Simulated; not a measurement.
Polarisability of the germanium ion Ge4+, [Ar] 3d10, at imaginary frequency. Method: scalar-relativistic Kohn-Sham, exchange-only LDA, spin-polarised, spherical densities, finite nucleus; Fermi nuclear charge, rms radius 4.0742 fm; computed with a radial shooting solver on a logarithmic mesh with Libxc functionals. Response by self-consistent Sternheimer equations with the Hartree and adiabatic exchange-only LDA kernel, the relativistic mass of each level held fixed and spin-orbit coupling left out.

| w (hartree) | alpha1(iw) (bohr^3) | alpha2(iw) (bohr^5) |
|---|---|---|
| 0.00266 | 0.8906 | 1.380 |
| 0.0143 | 0.8906 | 1.380 |
| 0.0360 | 0.8904 | 1.380 |
| 0.0697 | 0.8896 | 1.377 |
| 0.118 | 0.8878 | 1.370 |
| 0.186 | 0.8837 | 1.355 |
| 0.280 | 0.8752 | 1.326 |
| 0.413 | 0.8584 | 1.271 |
| 0.605 | 0.8263 | 1.178 |
| 0.892 | 0.7685 | 1.040 |
| 1.35 | 0.6736 | 0.8616 |
| 2.12 | 0.5358 | 0.6568 |
| 3.59 | 0.3616 | 0.4347 |
| 6.94 | 0.1796 | 0.2148 |
| 17.5 | 0.04772 | 0.05446 |

Static values: alpha1 = 0.8906 bohr^3 (0.1320 angstrom^3; uncoupled 1.080), alpha2 = 1.380 bohr^5, alpha3 = 2.963 bohr^7. C6 = 1.713, C8 = 11.30, triple-dipole C9 = 1.040 atomic units. One-pole (London) frequency 4 C6 / (3 alpha1^2) = 2.879 hartree, against 2.809 for minus the highest occupied eigenvalue.

Run time: the calculation behind this took 0.5 s of wall time on one thread (processor not recorded).
